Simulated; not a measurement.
Results of a calculation; reference values are marked as such.
Ra65+, configuration [Ne] 3s1 3p6 3d6 (not the ground configuration).

Level of theory: Dirac Kohn-Sham, PBE, spin-unpolarised, spherical densities, point nucleus; open shells fill j = l - 1/2 first (a radial shooting solver on a logarithmic mesh with Libxc functionals).

Energy parts (eV):
| part | energy |
|---|---|
| total | -562152.95 |
| kinetic | 691678.86 |
| electron-nucleus | -1317939.49 |
| Hartree | 71270.45 |
| exchange-correlation | -7162.78 |

Orbitals (lengths in bohr, moments of r in powers of bohr; <r^-3> diverges for s and p1/2):
orbital  occ.  eigenvalue (eV)  <r^-3>
1s1/2       2        -108797.4       -
2s1/2       2        -23722.94       -
2p1/2       2        -23047.98       -
2p3/2       4        -19936.97   30470
3s1/2       1        -8925.890       -
3p1/2       2        -8647.800       -
3p3/2       4        -7867.248    8259
3d3/2       4        -7465.185    1481
3d5/2       2        -7296.485    1171

The highest occupied level is 3d5/2 at -7296.5 eV. The density falls to 0.001 e/bohr^3 at r = 0.51 bohr.

Time and hardware: the run behind this took 0.05 s (wall time) on one thread (processor not recorded).
